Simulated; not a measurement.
A set of 12 reactions (substitution), with CCSD(T)/CBS values in kJ/mol:

| reaction | ΔE |
| --- | --- |
| `CCC[SiH2]O` + `[OH][AlH2]` → `CC[O][AlH2]` + `C[SiH2]O` | 35.1 |
| `NC(O)(O)[SiH2]F` + H–F → `NC(O)(O)F` + `F[SiH3]` | -11.2 |
| `BCI` + HI → `ICI` + BH₃ | 94.4 |
| `C=C[CH2][AlH][Cl]` + `FC(F)(F)S` → `C=CCSC(F)(F)F` + `[AlH2][Cl]` | 42.9 |
| `BrC1O[SiH2]1` + H₂Te → `[TeH]C1O[SiH2]1` + HBr | -23.0 |
| `CC(C)[SiH2]Cl` + CH₃NH₂ → `CNC(C)C` + `[SiH3]Cl` | 51.3 |
| `O[CH]([SiH3])[GeH3]` + NH₃ → `N[CH]([SiH3])[GeH3]` + H₂O | -27.0 |
| `CC1=CCCC1` + `CB(N)Cl` → `CNB(C)Cl` + `C1=CCCC1` | 47.0 |
| `O=CC1CO1` + `O[SiH3]` → `[SiH3]OC1CO1` + `C=O` | 51.5 |
| `CCC(O)(O)F` + H–F → `OC(O)(F)CF` + CH₄ | 42.6 |
| `C[CH2][GeH]([SiH3])[Cl]` + `[CH3][Sn][OH]` → `C[O][Sn][CH3]` + `[CH3][GeH]([SiH3])[Cl]` | 52.8 |
| `C#C[SiH2]F` + `FB[SeH]` → `C#C[Se]BF` + `F[SiH3]` | 85.4 |

Calculated with an electronic-structure code (gas phase, PBE0-D4/def2-TZVP geometries, no zero-point term in ΔE). CCSD(T)/CBS is the MP2 limit (def2-TZVPP, def2-QZVPP) plus CCSD(T) − MP2 in def2-TZVPP, frozen cores. This one scheme is used for every species. DFT in def2-TZVPP. B3LYP here is the variant with VWN-RPA as its local correlation; programs differ in this. Elements past krypton have def2 core potentials. For Br, Ge, I, Se, Sn, Te outer-core shells are correlated without core-valence functions, which leaves a few kJ/mol of doubt a bond. Scalar relativity is left out up to krypton. One conformer a species, not always the lowest. Close contacts that the SMILES don't draw, and that count in the energies: I···B 2.50 Å in `BCI`.

**Question.** Give the mean, mean absolute and largest difference (level minus CCSD(T)/CBS, kJ/mol) for: B3LYP-D4, ωB97X-V, ωB97M-V, PBE, PBE0, B3LYP, HF/def2-TZVPP, MP2/def2-TZVPP, CCSD/def2-TZVPP, CCSD(T)/def2-TZVPP, MP2/def2-QZVPP, SCS-MP2/def2-QZVPP, MP2/CBS(def2), CCSD/CBS(def2). (Estimate.)

**Answer.** The program gave:
```tsv
level	mean	mean absolute	largest
B3LYP-D4	-3.6	6.1	-18.2
ωB97X-V	-3.5	6.3	-18.2
ωB97M-V	-0.7	5.5	-13.3
PBE	-0.2	8.8	-17.8
PBE0	0.1	7.8	-15.9
B3LYP	-4.5	9.2	-24.8
HF/def2-TZVPP	-10.2	15.2	-48.4
MP2/def2-TZVPP	1.4	3.2	-6.9
CCSD/def2-TZVPP	-1.8	4.0	-13.4
CCSD(T)/def2-TZVPP	-1.1	3.5	-9.3
MP2/def2-QZVPP	2.0	4.3	7.5
SCS-MP2/def2-QZVPP	-1.8	2.2	-8.9
MP2/CBS(def2)	2.5	5.4	9.1
CCSD/CBS(def2)	-0.7	1.4	-4.1
```

The largest T1 diagnostic in the set is 0.017, for `C[O][Sn][CH3]` (customary mark 0.02).

CCSD(T)/CBS is a level of theory with its own doubt, and the functionals carry their triple-zeta basis error, so these figures describe this set and don't rank the functionals.

Wall times of runs on species here (2 to 16 atoms): PBE0-D4/def2-TZVPP single point (46 runs), 0.15 to 14 s each on 2 to 4 threads, plus one NVIDIA H100 GPU for 3 of the runs; B97M-V/def2-TZVPP single point (38 runs), 0.45 to 25 s each on 2 to 4 threads, plus one NVIDIA H100 GPU for one of the runs; PBE0-D4/def2-TZVP relaxation (46 runs), 0.76 s to 1.7 min each on 2 to 4 threads, plus one NVIDIA H100 GPU for 5 of the runs; PBE0-D4/def2-TZVP vibrational analysis (37 runs), 0.8 s to 4.4 min each on 2 to 4 threads, plus one NVIDIA H100 GPU for 2 of the runs. They ran on various AMD EPYC, Arm Neoverse and Intel Xeon processors (where recorded). Some hosts and some GPUs were shared with other jobs. The program was a development build.
